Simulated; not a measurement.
Kinetic energies: the exact non-interacting value of the Kohn-Sham orbitals and orbital-free approximations, as 100 (|E| - |E exact|)/|E exact|, negative where the magnitude is too small. Species: Ba2+ [Xe]; Bk4+ [Rn] 5f7. Method: non-relativistic Kohn-Sham, exchange-only B88, spin-polarised, spherical densities, point nucleus; computed with a radial shooting solver on a logarithmic mesh with Libxc functionals. Every spin shell is full or empty, so the densities are truly spherical. Functionals are evaluated on that one density, not self-consistently.

| functional | Ba2+ | Bk4+ |
|---|---|---|
| exact (hartree) | 7883.05 | 29097.2 |
| Thomas-Fermi | -5.15 | -4.32 |
| von Weizsacker | -59.95 | -66.82 |
| TF + vW | +34.90 | +28.86 |
| TF + vW/5 | +2.86 | +2.31 |
| LC94 | +0.04 | +0.04 |
| APBEK | +0.08 | +0.06 |
| revAPBEK | +0.25 | +0.18 |
| Thakkar | -0.64 | -0.82 |
| Pearson | -0.92 | -0.77 |
| LKT | +18.34 | +14.82 |
| PG1 | +14.37 | +11.53 |
| DePristo-Kress | -0.14 | -0.19 |

Of two timed runs behind this, the shorter took 0.24 s of wall time and the longer 0.35 s, on one thread (processor not recorded).
